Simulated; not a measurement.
The program was given this input:
Input:
```yaml
crystal:
  periodic: [false, false, false]
  atoms:
    - {symbol: C, position_ang: [0.02096193, -0.29118014, -1.19660672]}
    - {symbol: C, position_ang: [0.00440730, 0.00402097, 0.01711055]}
    - {symbol: H, position_ang: [0.10767277, -0.53985429, -2.20994473]}
    - {symbol: O, position_ang: [-0.03248602, 0.28285117, 1.16086522]}
basis:
  gaussian:
    orbitals: 6-311G__.json
magnetization: {spin_polarized: true, initial_magnetization: 1}
correlation: {method: mp2, electrons: outside_noble_gas}
accuracy: high
```
The basis file holds 6-311G** in the JSON format of the Basis Set Exchange.

What does this run give for the total energy, SCF-reference <S^2>, MP2 correlation energy, number of basis functions?


```yaml
total_energy: -151.5469 Eh
SCF-reference <S^2>: 0.831
MP2 correlation energy: -0.4238 Eh
number_of_basis_functions: 60
```
